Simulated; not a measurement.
Results of a calculation; reference values are marked as such.
All-electron atom: Hg in [Hg] (the NIST ground configuration). Level of theory: scalar-relativistic Kohn-Sham, r2SCAN, spin-polarised, spherical densities, finite nucleus; meta-GGA in the generalised Kohn-Sham scheme; Fermi nuclear charge, rms radius 5.4648 fm (a radial shooting solver on a logarithmic mesh with Libxc functionals).

Normalised radial functions P(r) = r R(r), r in bohr:

```
   r/bohr * 5p (the largest magnitude, 1.15, reaches the edge; | marks zero)
 0.001558                             *
 0.001814                             *
 0.002112                             *
 0.002458                             *
 0.002862                             *
 0.003305                             *
 0.003848                             |*
  0.00448                             |*
 0.005215                             |*
 0.006071                             |*
 0.007068                             |*
 0.008228                             | *
 0.009579                             | *
  0.01115                             |  *
  0.01298                             |  *
  0.01511                             |   *
  0.01759                             |    *
  0.02048                             |    *
  0.02384                             |     *
  0.02776                             |      *
  0.03232                             |      *
  0.03762                             |      *
   0.0438                             |     *
  0.05099                             |    *
  0.05936                             |  *
   0.0691                             |*
   0.0798                           * |
   0.0929                       *     |
   0.1082                     *       |
   0.1259                   *         |
   0.1466                    *        |
   0.1706                      *      |
   0.1986                           * |
   0.2313                             |    *
   0.2692                             |          *
   0.3134                             |             *
   0.3649                             |             *
   0.4248                             |        *
   0.4945                             |*
   0.5757                    *        |
   0.6702           *                 |
   0.7802     *                       |
   0.9083  *                          |
    1.057   *                         |
    1.231       *                     |
    1.433             *               |
    1.668                  *          |
    1.927                      *      |
    2.243                         *   |
    2.611                           * |
     3.04                            *|
    3.539                             *
     4.12                             *
    4.796                             *
    5.583                             *
      6.5                             *
    7.567                             *
    8.809                             *
```

5p: eigenvalue -68.344 eV, 3 radial nodes at r = 0.0716, 0.207, 0.505 bohr, <r> = 1.04 bohr, 90 % of the charge inside 1.51 bohr.

The calculation behind this took 0.25 s (wall time) on one thread (processor not recorded).
